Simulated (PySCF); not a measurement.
**From orbital energies to the Hartree-Fock energy**

System: H2N, charge -1, singlet, at a GFN2-xTB geometry (a state made from the parent by changing its charge). Level: HF/def2-SVP in PySCF. Sums are taken with unrounded values, so a last digit can differ.

Occupied orbital energies (Eh, each doubly occupied): -15.14742, -0.67491, -0.21882, -0.07841, -0.00413. One-electron energy -93.35783 Eh, nuclear repulsion 7.36725 Eh.

**Question.** Work out the total energy, and say why twice the sum of orbital energies isn't the electronic energy.

**Answer.** Twice the sum of the occupied levels is -32.24736 Eh. It holds the one-electron energy once and the electron-electron energy twice, since each pair is counted from both sides: 2Σε = E1 + 2 E2. So E2 = (-32.24736 - (-93.35783))/2 = 30.55523 Eh, and E = E1 + E2 + E_nuc = -55.43534 Eh. PySCF's converged energy is -55.43534 Eh.
